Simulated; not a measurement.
Program: an electronic-structure code.

Input file:

```yaml
crystal:
  periodic: [false, false, false]
  atoms:
    - { symbol: C, position_ang: [-0.660915, -1.715074, 1.093599] }
    - { symbol: Si, position_ang: [0.374933, -0.586925, 0.025247] }
    - { symbol: O, position_ang: [-0.517618, 0.890104, -0.058433] }
    - { symbol: C, position_ang: [-0.126919, 1.981537, -0.730081] }
    - { symbol: "N", position_ang: [0.887797, 2.237207, -1.43308] }
    - { symbol: F, position_ang: [-1.054244, 2.927051, -0.563899] }
    - { symbol: H, position_ang: [-1.649863, -1.878719, 0.637517] }
    - { symbol: H, position_ang: [-0.164074, -2.692295, 1.209392] }
    - { symbol: H, position_ang: [-0.803795, -1.27601, 2.093415] }
    - { symbol: H, position_ang: [1.713484, -0.282787, 0.616412] }
    - { symbol: H, position_ang: [0.55354, -1.097631, -1.368011] }
    - { symbol: H, position_ang: [1.524674, 1.438443, -1.488078] }
basis:
  gaussian: { orbitals: cc-pVDZ }
hamiltonian:
  xc: b3lyp
  dispersion: d4
neb:
  order_check: false
  images: 5
  f_tol: 0.2
  max_iterations: 8
  initial_path: idpp
  final_atoms:
    - { symbol: C, position_ang: [-0.4475708, -1.27640581, 1.03770243] }
    - { symbol: Si, position_ang: [0.34020432, -0.8733875, -0.61366676] }
    - { symbol: O, position_ang: [-0.35277806, 0.58383761, -1.23597057] }
    - { symbol: C, position_ang: [-0.20763282, 1.78664474, -0.66518893] }
    - { symbol: "N", position_ang: [0.58163468, 2.22437752, 0.21622233] }
    - { symbol: F, position_ang: [-1.10926109, 2.61536562, -1.19540217] }
    - { symbol: H, position_ang: [-1.53196635, -1.43219311, 0.92274641] }
    - { symbol: H, position_ang: [-0.00561747, -2.19435268, 1.45977102] }
    - { symbol: H, position_ang: [-0.287864, -0.45473744, 1.75388859] }
    - { symbol: H, position_ang: [1.81669938, -0.67330993, -0.48438631] }
    - { symbol: H, position_ang: [0.03283455, -1.86803988, -1.67536121] }
```

Command:

```bash
$ dft run input.yaml --threads 2 --pin off --max-ram 3072MiB --backend cpu --events-out ev --progress --plain --runs-dir out
```

Problem. What does the program answer?

Solution. The program refused the input.

```
Error: invalid value for `neb.final_atoms`: lists 11 atoms but crystal.atoms has 12 — the final endpoint must contain the same atoms in the same order
```

Timing: the B3LYP-D4/cc-pVDZ path search behind this (12 atoms in its input) lasted 0.03 s of wall time on 2 threads of Intel Xeon Platinum 8488C (Sapphire Rapids). The host was shared, and the program was a development build.
